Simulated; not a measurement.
Values are calculated unless marked as measured or tabulated.
Th, 90 electrons, occupied as [Rn] 6d2 7s1 7d1 (not the ground configuration).

Level of theory: scalar-relativistic Kohn-Sham, B86b exchange with PBE correlation, spin-polarised, spherical densities, point nucleus; open shells are filled with parallel spins first (spin-orbit coupling, left out, can overturn this in heavy ions) (a radial shooting solver on a logarithmic mesh with Libxc functionals).

Energy parts (hartree):
| part | energy |
|---|---|
| total | -26449.1395 |
| kinetic | 30868.4287 |
| electron-nucleus | -66726.4572 |
| Hartree | 9863.9388 |
| exchange-correlation | -455.0500 |

Orbitals (lengths in bohr, moments of r in powers of bohr; r(90%) holds 90 % of the orbital's charge):
orbital  occ.  eigenvalue (hartree)       <r^4>      <r^2>  r(90%)   <1/r>
1s up       1             -4045.195   2.192e-07  0.0002779  0.0260   118.3
1s down     1             -4045.194   2.192e-07  0.0002779  0.0260   118.3
2s up       1             -750.1972  0.00003036   0.004166  0.0924   27.85
2s down     1             -750.1959  0.00003036   0.004166  0.0924   27.85
2p up       3             -627.4601  0.00002714   0.003689  0.0897   23.49
2p down     3             -627.4590  0.00002714   0.003689  0.0897   23.49
3s up       1             -188.1128    0.001074    0.02669   0.224   10.28
3s down     1             -188.1122    0.001074    0.02669   0.224   10.28
3p up       3             -153.8621    0.001264    0.02842   0.234   9.045
3p down     3             -153.8614    0.001264    0.02842   0.234   9.045
3d up       5             -123.2345   0.0009742    0.02364   0.220   8.413
3d down     5             -123.2335   0.0009742    0.02364   0.220   8.413
4s up       1             -47.38926     0.02202     0.1240   0.474   4.474
4s down     1             -47.38807     0.02201     0.1240   0.474   4.474
4p up       3             -36.19687     0.03037     0.1442   0.515   3.953
4p down     3             -36.19572     0.03037     0.1442   0.515   3.953
4d up       5             -24.61862     0.03860     0.1581   0.549   3.570
4d down     5             -24.61726     0.03860     0.1581   0.549   3.570
4f up       7             -12.22373     0.04685     0.1610   0.576   3.221
4f down     7             -12.22225     0.04684     0.1610   0.576   3.221
5s up       1             -10.52959      0.4138     0.5429   0.984   1.995
5s down     1             -10.52560      0.4138     0.5430   0.984   1.996
5p up       3              -7.12272      0.6828     0.6908    1.12   1.724
5p down     3              -7.11887      0.6827     0.6908    1.12   1.724
5d up       5              -3.45926       1.457     0.9796    1.35   1.420
5d down     5              -3.45533       1.451     0.9784    1.35   1.421
6s up       1              -1.81076       10.00      2.644    2.18  0.8539
6s down     1              -1.79345       9.679      2.606    2.16  0.8600
6p up       3              -0.98882       23.56      3.989    2.71  0.6839
6p down     3              -0.95590       22.27      3.885    2.67  0.6940
6d up       2              -0.24077       162.0      9.841    4.40  0.4344
6d down     0              -0.18186       151.7      9.505    4.32  0.4444
7s up       1              -0.27090       366.1      15.78    5.37  0.3356
7d up       1              -0.02935       27220      136.9    15.8  0.1071

The highest occupied level is 7d up at -0.799 eV. The configuration is held as typed, so some empty levels lie below it. Spin moment in Bohr magnetons: 4. The density falls to 0.001 e/bohr^3 at r = 4.95 bohr.

Run time: the run behind this took 0.39 s on one thread (processor not recorded).
